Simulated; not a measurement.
C₃H₆Si, SMILES `C[SiH]1C=C1`. The species carries charge 0 and has multiplicity 1.

```xyz
10

C    -1.3400   -0.7632    0.5305
Si    0.2380    0.2263    0.5189
C     1.5151    0.0470   -0.7466
C     0.8109    1.1676   -0.9130
H    -1.5965   -1.0915   -0.4784
H    -2.1669   -0.1652    0.9223
H    -1.2378   -1.6452    1.1681
H     0.6065    0.6618    1.8907
H     2.3416   -0.4221   -1.2675
H     0.8290    1.9844   -1.6251
```

Q: List the harmonic frequencies (cm⁻¹, unscaled) at PBE0-D4/def2-TZVP. (An estimate is asked.)

A: The calculation gave: 129, 237, 238, 620, 635, 643, 721, 755, 781, 834, 922, 934, 992, 1145, 1273, 1446, 1447, 1548, 2215, 3049, 3128, 3147, 3185, 3209.

Q: Is this a minimum?

A: Yes, all 24 modes are real.

Q: Give the ideal-gas thermochemistry at 298.15 K and 1 bar (rigid rotor, harmonic oscillator; point group Cs, symmetry number 1).

A: Zero-point energy 198.8 kJ/mol; H(298) − E = 215.7 kJ/mol; entropy 303.4 J/(mol·K), of which translation 161.9, rotation 103.1, vibration 38.5; G(298) − E = 125.2 kJ/mol.

Wall times of runs on this molecule (10 atoms): PBE0-D4/def2-TZVP relaxation, 26 s; PBE0-D4/def2-TZVP vibrational analysis, 2.7 min. They ran on 2 threads of Arm Neoverse V1. The hosts were shared with other jobs. The program was a development build.
